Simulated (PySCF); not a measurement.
PySCF input file for Mg(F)(SH) (FHMgS), SMILES [F][Mg][SH], PBE0/def2-TZVPD. Coordinates come from a B3LYP-D3(BJ)/def2-TZVP optimisation. One conformer was computed; it need not be the lowest.

```python
import numpy as np
from pyscf import gto, scf, dft, lo
from pyscf.data import radii
from pyscf.prop.polarizability import rks as pol

mol = gto.M(
    atom='''
    Mg    0.00966606   -0.60862693    0.00000000
    F    -0.01104993   -2.36321576   -0.00000000
    S     0.07796412    1.67437026   -0.00000000
    H    -1.26396929    1.78254095   -0.00000000
    ''',
    basis='def2-TZVPD',
    charge=0,
    spin=0,
    symmetry=True,
    max_memory=1600,
    verbose=4,
)
mf = dft.RKS(mol, xc='pbe0').density_fit(auxbasis='def2-universal-jkfit')
mf.grids.level = 3
mf.conv_tol = 1e-10
mf.max_cycle = 100
mf.kernel()
mf.analyze()

# [left out here: the lines that compute and print the populations, bond orders and multipoles]
```

Output:

```
[...]
MO #2 (A' #2), energy= -46.9665465193115 occ= 2
MO #3 (A' #3), energy= -24.6835552739032 occ= 2
MO #4 (A' #4), energy= -7.98730869737414 occ= 2
MO #5 (A' #5), energy= -5.92323506944081 occ= 2
MO #6 (A' #6), energy= -5.9195328743716 occ= 2
MO #7 (A" #1), energy= -5.91707113101982 occ= 2
MO #8 (A' #7), energy= -3.18792064036167 occ= 2
MO #9 (A' #8), energy= -1.9132510654932 occ= 2
MO #10 (A" #2), energy= -1.9125032256319 occ= 2
MO #11 (A' #9), energy= -1.90660624549184 occ= 2
MO #12 (A' #10), energy= -1.11222041971905 occ= 2
MO #13 (A' #11), energy= -0.723551667052057 occ= 2
MO #14 (A' #12), energy= -0.412954175626757 occ= 2
MO #15 (A' #13), energy= -0.398829207921043 occ= 2
MO #16 (A' #14), energy= -0.37295159870105 occ= 2
MO #17 (A" #3), energy= -0.372835611702987 occ= 2
MO #18 (A' #15), energy= -0.313506567810947 occ= 2
MO #19 (A" #4), energy= -0.273166349560375 occ= 2
MO #20 (A' #16), energy= -0.0602956350897655 occ= 0
MO #21 (A' #17), energy= -0.0135439126618952 occ= 0
MO #22 (A" #5), energy= -0.00173717380200955 occ= 0
MO #23 (A' #18), energy= 0.00990740333138351 occ= 0
MO #24 (A' #19), energy= 0.0378517303458416 occ= 0
MO #25 (A' #20), energy= 0.050779848506242 occ= 0
MO #26 (A" #6), energy= 0.0544243891048506 occ= 0
MO #27 (A' #21), energy= 0.0567614489588679 occ= 0
MO #28 (A' #22), energy= 0.0708241203099952 occ= 0
MO #29 (A" #7), energy= 0.0769602134614171 occ= 0
MO #30 (A' #23), energy= 0.079042257516044 occ= 0
MO #31 (A" #8), energy= 0.0913032196826435 occ= 0
MO #32 (A' #24), energy= 0.120648772577848 occ= 0
MO #33 (A' #25), energy= 0.146822122057335 occ= 0
MO #34 (A' #26), energy= 0.152207839881585 occ= 0
MO #35 (A' #27), energy= 0.156339375468764 occ= 0
MO #36 (A" #9), energy= 0.157389791153655 occ= 0
MO #37 (A" #10), energy= 0.177530129646803 occ= 0
MO #38 (A' #28), energy= 0.196375345580727 occ= 0
MO #39 (A' #29), energy= 0.200686121920787 occ= 0
MO #40 (A' #30), energy= 0.205922778007469 occ= 0
MO #41 (A" #11), energy= 0.211758784416363 occ= 0
MO #42 (A' #31), energy= 0.218514172874687 occ= 0
MO #43 (A" #12), energy= 0.251160177842966 occ= 0
MO #44 (A' #32), energy= 0.265806141653072 occ= 0
MO #45 (A" #13), energy= 0.302859611618507 occ= 0
MO #46 (A' #33), energy= 0.309553046437183 occ= 0
MO #47 (A' #34), energy= 0.312019697126418 occ= 0
MO #48 (A' #35), energy= 0.332429216623234 occ= 0
MO #49 (A" #14), energy= 0.348967908400548 occ= 0
MO #50 (A' #36), energy= 0.356405649944374 occ= 0
MO #51 (A' #37), energy= 0.400424553334981 occ= 0
MO #52 (A' #38), energy= 0.447354158687709 occ= 0
MO #53 (A' #39), energy= 0.480600284735904 occ= 0
MO #54 (A" #15), energy= 0.482210010151958 occ= 0
MO #55 (A' #40), energy= 0.505499133420301 occ= 0
MO #56 (A" #16), energy= 0.510357622443358 occ= 0
MO #57 (A" #17), energy= 0.540844617783947 occ= 0
MO #58 (A' #41), energy= 0.544043880903153 occ= 0
MO #59 (A" #18), energy= 0.546495325314233 occ= 0
MO #60 (A' #42), energy= 0.55180296237385 occ= 0
MO #61 (A' #43), energy= 0.581710076180753 occ= 0
MO #62 (A" #19), energy= 0.61578471961816 occ= 0
MO #63 (A' #44), energy= 0.624880812524195 occ= 0
MO #64 (A' #45), energy= 0.63195266656126 occ= 0
MO #65 (A" #20), energy= 0.635958678154864 occ= 0
MO #66 (A' #46), energy= 0.639796844723901 occ= 0
MO #67 (A' #47), energy= 0.72357310283153 occ= 0
MO #68 (A' #48), energy= 0.76119802024802 occ= 0
MO #69 (A" #21), energy= 0.761556937278657 occ= 0
MO #70 (A' #49), energy= 0.769179239589645 occ= 0
MO #71 (A' #50), energy= 0.932746277277289 occ= 0
MO #72 (A" #22), energy= 0.992533342585389 occ= 0
MO #73 (A' #51), energy= 1.00816294313018 occ= 0
MO #74 (A' #52), energy= 1.08599013666156 occ= 0
MO #75 (A' #53), energy= 1.16498427488852 occ= 0
MO #76 (A' #54), energy= 1.3263846108618 occ= 0
MO #77 (A" #23), energy= 1.45458834793958 occ= 0
MO #78 (A' #55), energy= 1.4958379019054 occ= 0
MO #79 (A' #56), energy= 1.59502967227724 occ= 0
MO #80 (A" #24), energy= 1.61978399590719 occ= 0
MO #81 (A' #57), energy= 1.66140523118237 occ= 0
MO #82 (A" #25), energy= 1.6680908744243 occ= 0
MO #83 (A" #26), energy= 1.67319171363115 occ= 0
MO #84 (A' #58), energy= 1.67916712021858 occ= 0
MO #85 (A' #59), energy= 1.76638093112196 occ= 0
MO #86 (A" #27), energy= 1.80330996580157 occ= 0
MO #87 (A' #60), energy= 1.82529359507508 occ= 0
MO #88 (A' #61), energy= 1.87022580308769 occ= 0
MO #89 (A" #28), energy= 1.87127810046512 occ= 0
MO #90 (A' #62), energy= 1.879411971086 occ= 0
MO #91 (A' #63), energy= 1.98717374655699 occ= 0
MO #92 (A" #29), energy= 1.99877860664854 occ= 0
MO #93 (A' #64), energy= 2.07954757084497 occ= 0
MO #94 (A" #30), energy= 2.20620280106479 occ= 0
MO #95 (A' #65), energy= 2.22943762712574 occ= 0
MO #96 (A" #31), energy= 2.3087510002235 occ= 0
MO #97 (A' #66), energy= 2.3183959597393 occ= 0
MO #98 (A' #67), energy= 2.33254887555348 occ= 0
MO #99 (A" #32), energy= 2.36289541278963 occ= 0
MO #100 (A' #68), energy= 2.36997689705772 occ= 0
MO #101 (A' #69), energy= 2.72983178787089 occ= 0
MO #102 (A' #70), energy= 2.78809005357375 occ= 0
MO #103 (A' #71), energy= 3.00029330775654 occ= 0
MO #104 (A" #33), energy= 3.44943043383902 occ= 0
MO #105 (A' #72), energy= 3.4564306373373 occ= 0
MO #106 (A' #73), energy= 3.69919390741517 occ= 0
MO #107 (A' #74), energy= 4.19700431702931 occ= 0
MO #108 (A' #75), energy= 5.15579632628123 occ= 0
MO #109 (A" #34), energy= 6.42886400470499 occ= 0
MO #110 (A' #76), energy= 6.42972110947029 occ= 0
MO #111 (A" #35), energy= 6.48500906682534 occ= 0
MO #112 (A' #77), energy= 6.4891547497375 occ= 0
MO #113 (A' #78), energy= 6.7374225838094 occ= 0
MO #114 (A" #36), energy= 6.94519007157267 occ= 0
MO #115 (A' #79), energy= 6.94533619749767 occ= 0
MO #116 (A" #37), energy= 6.95533633729163 occ= 0
MO #117 (A' #80), energy= 6.95533901919762 occ= 0
MO #118 (A" #38), energy= 6.98774783855865 occ= 0
MO #119 (A' #81), energy= 6.98937384909213 occ= 0
MO #120 (A' #82), energy= 7.05754325191034 occ= 0
MO #121 (A" #39), energy= 8.54300238477903 occ= 0
MO #122 (A' #83), energy= 8.54767143043686 occ= 0
MO #123 (A" #40), energy= 8.58033615687697 occ= 0
MO #124 (A' #84), energy= 8.58249174023805 occ= 0
MO #125 (A' #85), energy= 8.76701228324221 occ= 0
MO #126 (A" #41), energy= 9.01197850448801 occ= 0
MO #127 (A' #86), energy= 9.08527511369035 occ= 0
MO #128 (A' #87), energy= 9.21220825291822 occ= 0
MO #129 (A' #88), energy= 19.2308313913648 occ= 0
MO #130 (A' #89), energy= 57.1883417174801 occ= 0
 ** Mulliken pop on meta-lowdin orthogonal AOs  **
 ** Mulliken pop  **
pop of  0 Mg 1s           1.99999
pop of  0 Mg 2s           1.99974
pop of  0 Mg 3s           0.37333
pop of  0 Mg 4s           0.00633
pop of  0 Mg 5s           0.00017
pop of  0 Mg 2px          1.99984
pop of  0 Mg 2py          1.99992
pop of  0 Mg 2pz          1.99985
pop of  0 Mg 3px          0.00635
pop of  0 Mg 3py          0.01134
pop of  0 Mg 3pz          0.01726
pop of  0 Mg 4px          0.00104
pop of  0 Mg 4py          0.00549
pop of  0 Mg 4pz          0.00126
pop of  0 Mg 5px          0.00208
pop of  0 Mg 5py          0.00304
pop of  0 Mg 5pz          0.00232
pop of  0 Mg 6px          0.00008
pop of  0 Mg 6py          0.00285
pop of  0 Mg 6pz          0.00010
pop of  0 Mg 3dxy         0.00078
pop of  0 Mg 3dyz         0.00118
pop of  0 Mg 3dz^2        0.00026
pop of  0 Mg 3dxz         0.00000
pop of  0 Mg 3dx2-y2      0.00075
pop of  0 Mg 4dxy         0.00464
pop of  0 Mg 4dyz         0.00939
pop of  0 Mg 4dz^2        0.00069
pop of  0 Mg 4dxz         0.00002
pop of  0 Mg 4dx2-y2      0.00193
pop of  0 Mg 5dxy         0.00118
pop of  0 Mg 5dyz         0.00056
pop of  0 Mg 5dz^2        0.00019
pop of  0 Mg 5dxz         0.00002
pop of  0 Mg 5dx2-y2      0.00065
pop of  1 F 1s            1.99997
pop of  1 F 2s            1.95415
pop of  1 F 3s            0.00443
pop of  1 F 4s            0.00099
pop of  1 F 5s            0.00055
pop of  1 F 6s            0.00038
pop of  1 F 2px           1.97199
pop of  1 F 2py           1.91935
pop of  1 F 2pz           1.97262
pop of  1 F 3px           0.00993
pop of  1 F 3py           0.00412
pop of  1 F 3pz           0.01033
pop of  1 F 4px           0.00003
pop of  1 F 4py           0.00160
pop of  1 F 4pz           0.00044
pop of  1 F 5px           0.00048
pop of  1 F 5py           0.00164
pop of  1 F 5pz           0.00076
pop of  1 F 3dxy          0.00189
pop of  1 F 3dyz          0.00189
pop of  1 F 3dz^2         0.00060
pop of  1 F 3dxz          0.00000
pop of  1 F 3dx2-y2       0.00181
pop of  1 F 4dxy          0.00158
pop of  1 F 4dyz          0.00170
pop of  1 F 4dz^2         0.00027
pop of  1 F 4dxz          0.00000
pop of  1 F 4dx2-y2       0.00081
pop of  1 F 5dxy          0.00108
pop of  1 F 5dyz          0.00141
pop of  1 F 5dz^2         0.00011
pop of  1 F 5dxz          0.00000
pop of  1 F 5dx2-y2       0.00033
pop of  1 F 4f-3          0.00002
pop of  1 F 4f-2          0.00000
pop of  1 F 4f-1          0.00001
pop of  1 F 4f+0          0.00001
pop of  1 F 4f+1          0.00000
pop of  1 F 4f+2          0.00001
pop of  1 F 4f+3          0.00001
pop of  2 S 1s            1.99999
pop of  2 S 2s            1.99974
pop of  2 S 3s            1.79949
pop of  2 S 4s            0.00465
pop of  2 S 5s            0.00070
pop of  2 S 6s            0.00057
pop of  2 S 2px           1.99988
pop of  2 S 2py           1.99991
pop of  2 S 2pz           1.99993
pop of  2 S 3px           1.24079
pop of  2 S 3py           1.71619
pop of  2 S 3pz           1.95430
pop of  2 S 4px           0.00402
pop of  2 S 4py           0.00178
pop of  2 S 4pz           0.00725
pop of  2 S 5px           0.00017
pop of  2 S 5py           0.00247
pop of  2 S 5pz           0.00009
pop of  2 S 6px           0.00008
pop of  2 S 6py           0.00095
pop of  2 S 6pz           0.00024
pop of  2 S 7px           0.00003
pop of  2 S 7py           0.00011
pop of  2 S 7pz           0.00001
pop of  2 S 3dxy          0.00340
pop of  2 S 3dyz          0.00620
pop of  2 S 3dz^2         0.00623
pop of  2 S 3dxz          0.00171
pop of  2 S 3dx2-y2       0.01645
pop of  2 S 4dxy          0.00143
pop of  2 S 4dyz          0.00332
pop of  2 S 4dz^2         0.00047
pop of  2 S 4dxz          0.00015
pop of  2 S 4dx2-y2       0.00095
pop of  2 S 5dxy          0.00043
pop of  2 S 5dyz          0.00107
pop of  2 S 5dz^2         0.00020
pop of  2 S 5dxz          0.00000
pop of  2 S 5dx2-y2       0.00028
pop of  2 S 4f-3          0.00010
pop of  2 S 4f-2          0.00000
pop of  2 S 4f-1          0.00039
pop of  2 S 4f+0          0.00051
pop of  2 S 4f+1          0.00035
pop of  2 S 4f+2          0.00000
pop of  2 S 4f+3          0.00014
pop of  3 H 1s            0.88148
pop of  3 H 2s            0.00710
pop of  3 H 3s            0.00103
pop of  3 H 2px           0.00260
pop of  3 H 2py           0.00253
pop of  3 H 2pz           0.00310
pop of  3 H 3px           0.00136
pop of  3 H 3py           0.00083
pop of  3 H 3pz           0.00097
 [note: PySCF takes these on meta-Lowdin orbitals]
 ** Mulliken atomic charges  **
charge of    0Mg =      1.54539
charge of    1F =     -0.86726
charge of    2S =     -0.77713
charge of    3H =      0.09900
Dipole moment(X, Y, Z, Debye): -0.60483,  0.65425,  0.00000
Mulliken charges [ 1.07   -0.6752 -0.6191  0.2243] spin [0. 0. 0. 0.]
lowdin charges [ 0.7269 -0.5784  0.1347 -0.2832] spin [0. 0. 0. 0.]
meta_lowdin charges [ 1.5454 -0.8673 -0.7771  0.099 ] spin [0. 0. 0. 0.]
IAO charges [ 1.6175 -0.8924 -0.8223  0.0971] spin [0. 0. 0. 0.]
bond order Mg1-F2: Mayer 0.560, Wiberg (Lowdin) 1.149
bond order Mg1-S3: Mayer 0.899, Wiberg (Lowdin) 1.295
bond order F2-S3: Mayer -0.035, Wiberg (Lowdin) 0.107
bond order Mg1-H4: Mayer 0.014, Wiberg (Lowdin) 0.201
bond order S3-H4: Mayer 0.923, Wiberg (Lowdin) 1.600
dipole / D [-0.6048  0.6542  0.    ] traceless quadrupole (Buckingham) / D A [[ 12.0383  -2.7107   0.    ]
 [ -2.7107 -18.1123   0.    ]
 [  0.       0.       6.0741]]
ESP charges [ 0.973  -0.575  -0.5234  0.1254]
Isotropic polarizability 44.6156413018
Polarizability anisotropy 13.1464168258
```

Self-consistency was reached.
